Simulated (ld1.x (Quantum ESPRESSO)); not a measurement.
Logarithmic derivatives: Co (Z = 27), PAW

```
Element                 : Co (Z = 27)
Generator               : ld1.x (Quantum ESPRESSO) 7.5
Type                    : PAW
Functional              : PBE
Relativity              : scalar-relativistic
Frozen core             : [Ar]
Valence charge          : 9
Reference configuration : 3d7 4s1 4p0 (charge +1)
Partial waves           : 4s (bound): rcut 1.90, rcutus 2.10 bohr; 4s channel at 0.05 Ry: rcut 1.90, rcutus 2.10 bohr; 4p (bound, empty): rcut 3.20, rcutus 3.40 bohr; 4p channel at -0.2 Ry: rcut 3.20, rcutus 3.40 bohr; 3d (bound): rcut 1.50, rcutus 1.90 bohr; 3d channel at -0.65 Ry: rcut 1.50, rcutus 1.90 bohr
Local potential         : all-electron potential smoothed inside 3.10 bohr (lloc = -1)
Core correction         : Bessel-smoothed model core inside 0.95 bohr
Augmentation charge     : GAUSS, radius 1.20 bohr
```

The phase is arctan(r·u′/u) with u = r·R(r), unwrapped; energies in Ry, scanned from -3 to 5 Ry. A pole is an energy at which the radial function vanishes at the test radius. The pseudo phase is shifted by a multiple of π to meet the all-electron one at the reference energy, and phase errors are pseudo minus all-electron; the curves can meet again beyond the range given. Levels narrower than the energy grid can be missing from the lists of poles.

Task: For each channel, where are the poles, and over which energies does the pseudopotential scatter like the atom?

Result:

```
channel  radius (bohr)  reference energy (Ry)  poles, all-electron      poles, pseudo  unbroken range about the reference energy with phases within 0.05 rad  phase error 1 Ry above the reference energy (rad)
      s           3.71                  -0.94          -0.63, 2.80  -0.63, 1.54, 2.93                                                              below 1.4                                             -0.000
      p           3.71                  -0.55           0.02, 3.52         0.02, 2.99                                                              below 1.2                                             -0.001
      d           3.71                  -1.25    -1.23, 1.18, 4.79        -1.23, 1.19                                                              below 2.4                                             +0.000
```

Phases in the s channel:

```tsv
E (Ry)	all-electron	pseudo
-3.00	1.384	1.384
-2.52	1.356	1.356
-2.04	1.308	1.308
-1.56	1.187	1.187
-1.08	-0.102	-0.102
-0.60	-1.587	-1.587
-0.12	-1.769	-1.769
0.36	-1.989	-1.989
0.84	-2.961	-2.982
1.32	-4.302	-4.346
1.80	-4.554	-7.655
2.28	-4.651	-7.777
2.76	-4.708	-7.837
3.24	-4.754	-7.882
3.72	-4.803	-7.924
4.20	-4.871	-7.974
4.68	-5.016	-8.056
```

Cost: the run behind this took 2 s of wall time on one thread (processor not recorded).
